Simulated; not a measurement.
Cartesian coordinates in Å:
```
B 1.351 0.936 0.240
C 0.356 -0.027 -0.449
C 0.550 -1.488 -0.170
O 0.674 -1.955 0.928
Si -1.354 0.469 0.210
Cl -2.744 -0.781 -0.641
H 1.989 0.574 1.180
H 1.448 2.059 -0.161
H 0.250 0.180 -1.522
H 0.572 -2.137 -1.070
H -1.659 1.850 -0.222
H -1.433 0.321 1.676
```

Total charge 0; spin multiplicity 1.

(1) List the r2SCAN/def2-TZVPP orbital energies in eV. (Estimate.)

Answers

(1) The program gave: Occupied: -2753.69, -1792.65, -515.94, -275.89, -273.59, -255.09, -193.62, -193.48, -193.48, -180.98, -142.99, -97.91, -97.84, -97.80, -27.97, -21.91, -20.09, -15.64, -13.90, -12.96, -12.80, -11.22, -10.86, -10.49, -9.89, -9.55, -9.06, -8.69, -8.26, -8.12, -6.46. Lowest empty: -2.75, -1.94, 0.07, 0.31, 1.02, 1.19, 1.49, 2.45.
